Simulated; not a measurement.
Cr4+, 20 electrons, occupied as [Ar] 3d1 4s1 (not the ground configuration).

All-electron calculation, scalar-relativistic Kohn-Sham, PBE, spin-polarised, spherical densities, finite nucleus; open shells are filled with parallel spins first; Fermi nuclear charge, rms radius 3.6452 fm. Program: a radial shooting solver on a logarithmic mesh with Libxc functionals.

Energy parts (hartree):
| part | energy |
|---|---|
| total | -1046.08447 |
| kinetic | 1056.88857 |
| electron-nucleus | -2445.18353 |
| Hartree | 388.66858 |
| exchange-correlation | -46.45809 |

Orbitals (lengths in bohr, moments of r in powers of bohr):
orbital  occ.  eigenvalue (hartree)       <r^4>   <1/r>
1s up       1             -218.7448  0.00007597   23.88
1s down     1             -218.7416  0.00007597   23.88
2s up       1             -27.27006     0.01804   5.050
2s down     1             -27.24531     0.01798   5.053
2p up       3             -23.34676     0.01413   4.949
2p down     3             -23.32711     0.01407   4.952
3s up       1              -5.22611       1.147   1.637
3s down     1              -5.16467       1.146   1.635
3p up       3              -4.13830       1.470   1.523
3p down     3              -4.07674       1.466   1.522
3d up       1              -2.45307       2.605   1.287
3d down     0              -2.38913       2.570   1.288
4s up       1              -1.63837       38.72  0.6272
4s down     0              -1.55622       37.58  0.6335

The highest occupied level is 4s up at -44.582 eV. The configuration is held as typed, so some empty levels lie below it. Spin moment in Bohr magnetons: 2. The electron density at the nucleus is 1.153e+04 e/bohr^3 (large components only). The spin density at the nucleus is 13.03 e/bohr^3 (1s 0.10, 2s -0.57, 3s 0.22, 4s 13.27). The density falls to 0.001 e/bohr^3 at r = 3.30 bohr.

Cost: the run behind this took 0.13 s on one thread (processor not recorded).
